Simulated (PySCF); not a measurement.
Ground-state electric properties of a mixed set of molecules.

All values: PBE0/pcSseg-1 (PySCF) at GFN2-xTB geometries, gas phase, one conformer each.

Question: Rank by the lowest IAO charge on any atom, highest value first.
A. `[H]/N=C(\C=C)OC(F)F`
B. `C=CCO[Si@H](N)O`
C. `C=CCN[Si@@H]1CC=N1`
D. `C[C@@H](CN)N[SiH2]S`
E. `c1n([SiH3])cc(c1)CN`

Answer: A (-0.502 e), E (-0.572 e), C (-0.672 e), D (-0.688 e), B (-0.858 e).

Question: Rank by the lowest Hirshfeld charge on any atom, lowest value first.
A. `C=CCO[Si@H](N)O`
B. `C=CCN[Si@@H]1CC=N1`
C. `C[C@@H](CN)N[SiH2]S`
D. `NCc1ccn([SiH3])c1`

Answer: A (-0.323 e), B (-0.295 e), D (-0.251 e), C (-0.239 e).

Question: Rank by dipole moment, highest first.
A. `[CH3:1][C@@H:2]([CH2:3][NH2:4])[NH:5][SiH2:6][SH:7]` with C1–C2–C3–N4 -68°, C2–C3–N4–H -58° and 61°, C1–C2–N5–Si6 88°, C2–N5–Si6–S7 178°, N5–Si6–S7–H -52°
B. `[H]/[N:4]=[C:3](\[CH:2]=[CH2:1])[O:5][CH:6]([F:7])[F:8]` with C1–C2–C3–N4 0°, C2–C3–O5–C6 179°, C3–O5–C6–F7 -143°
C. `[CH2:1]=[CH:2][CH2:3][O:4][Si@H:5]([NH2:6])[OH:7]` with C1–C2–C3–O4 -2°, C2–C3–O4–Si5 -91°, C3–O4–Si5–N6 -55°, O4–Si5–N6–H -179° and -45°, O4–Si5–O7–H -30°
D. `[NH2:1][CH2:2][c:3]1[cH:4][cH:5][n:6]([SiH3:7])[cH:8]1` with H–N1–C2–C3 -59° and 58°, N1–C2–C3–C4 -84°

Answer: B (4.14 D), D (2.84 D), A (2.18 D), C (1.03 D).

All values together:

```csv
SMILES,formula,μ (D),HOMO (eV),LUMO (eV),lowest IAO charge (e),highest IAO charge (e),lowest Hirshfeld charge (e),highest Hirshfeld charge (e)
C=CCO[Si@H](N)O,C3H9NO2Si,1.03,-7.46,0.48,-0.858 (N),+1.403 (Si),-0.323 (O),+0.474 (Si)
NCc1ccn([SiH3])c1,C5H10N2Si,2.84,-6.08,0.24,-0.572 (N),+0.760 (Si),-0.251 (N),+0.385 (Si)
C[C@@H](CN)N[SiH2]S,C3H12N2SSi,2.18,-6.65,0.40,-0.688 (N),+0.831 (Si),-0.239 (N),+0.342 (Si)
C=CCN[Si@@H]1CC=N1,C5H10N2Si,2.33,-6.58,-0.18,-0.672 (N),+1.122 (Si),-0.295 (N),+0.431 (Si)
[H]/N=C(\C=C)OC(F)F,C4H5F2NO,4.14,-8.22,-1.82,-0.502 (N),+0.604 (C),-0.247 (N),+0.201 (C)
```

Conformers: `[CH2:1]=[CH:2][CH2:3][O:4][Si@H:5]([NH2:6])[OH:7]` with C1–C2–C3–O4 -2°, C2–C3–O4–Si5 -91°, C3–O4–Si5–N6 -55°, O4–Si5–N6–H -179° and -45°, O4–Si5–O7–H -30°; `[NH2:1][CH2:2][c:3]1[cH:4][cH:5][n:6]([SiH3:7])[cH:8]1` with H–N1–C2–C3 -59° and 58°, N1–C2–C3–C4 -84°; `[CH3:1][C@@H:2]([CH2:3][NH2:4])[NH:5][SiH2:6][SH:7]` with C1–C2–C3–N4 -68°, C2–C3–N4–H -58° and 61°, C1–C2–N5–Si6 88°, C2–N5–Si6–S7 178°, N5–Si6–S7–H -52°; `[CH2:1]=[CH:2][CH2:3][NH:4][Si@@H:5]1[CH2:6][CH:7]=[N:8]1` with C1–C2–C3–N4 4°, C2–C3–N4–Si5 -81°, C3–N4–Si5–C6 -123°; `[H]/[N:4]=[C:3](\[CH:2]=[CH2:1])[O:5][CH:6]([F:7])[F:8]` with C1–C2–C3–N4 0°, C2–C3–O5–C6 179°, C3–O5–C6–F7 -143°.

Run times: 5 timed runs behind this (PBE0/pcSseg-1 NMR shielding; inputs of 13 to 19 atoms) took 18 to 60 s of wall time each (median 28 s), on one thread of various Arm Neoverse processors. The hosts were shared with other jobs, which can slow a run.
